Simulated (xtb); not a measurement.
Input for xtb (GeI2 as a triplet, an excited state; its ground state is a singlet):
```
$ xtb mol.xyz --gfn 1 --uhf 2 --gbsa acetonitrile --json

# file mol.xyz
3

Ge     0.00237481    -0.01051805     1.11980350
I      1.09910959    -1.87847454    -0.35806022
I     -1.10054344     1.88482506    -0.31804755
```

### Question
What does this run give for the Mulliken partial charges in atom order, dipole moment, total energy?

### Answer

```yaml
partial_charges_in_atom_order: Ge1 0.06, I2 -0.03, I3 -0.03
dipole_moment: 1.40 D
total_energy: -9.5901 Eh
```
